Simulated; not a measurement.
The numbers below are computed, except where a source is named.
In2+, configuration [Kr] 4d10 5s1.

Level of theory: scalar-relativistic Kohn-Sham, MS2 meta-GGA, spin-polarised, spherical densities, finite nucleus; open shells are filled with parallel spins first (spin-orbit coupling, left out, can overturn this in heavy ions); meta-GGA in the generalised Kohn-Sham scheme; Fermi nuclear charge, rms radius 4.6156 fm (a radial shooting solver on a logarithmic mesh with Libxc functionals).

Energy parts (hartree):
total: -5880.52027
kinetic: 6129.33854
electron-nucleus: -14187.87464
Hartree: 2336.88770
exchange-correlation: -158.87186

Orbitals (lengths in bohr, moments of r in powers of bohr):
orbital  occ.  eigenvalue (hartree)      <r^4>
1s up       1             -1021.707  3.715e-06
1s down     1             -1021.706  3.715e-06
2s up       1             -153.7899  0.0006494
2s down     1             -153.7889  0.0006494
2p up       3             -137.9212  0.0004683
2p down     3             -137.9201  0.0004683
3s up       1             -29.89730    0.02915
3s down     1             -29.89627    0.02915
3p up       3             -24.66090    0.03115
3p down     3             -24.65976    0.03114
3d up       5             -16.59912    0.02904
3d down     5             -16.59807    0.02904
4s up       1              -5.14705     0.9906
4s down     1              -5.14954     0.9899
4p up       3              -3.58841      1.469
4p down     3              -3.58985      1.456
4d up       5              -1.35104      4.957
4d down     5              -1.34170      4.688
5s up       1              -0.88086      57.61
5s down     0              -0.82921      58.10
5p up       0              -0.60746      124.1
5p down     0              -0.55700      129.4

The highest occupied level is 5s up at -23.970 eV. The spin density at the nucleus is 37.42 e/bohr^3 (1s 0.20, 2s 0.21, 3s 0.11, 4s 0.71, 5s 36.19).

The run behind this took 0.17 s of wall time on one thread (processor not recorded).
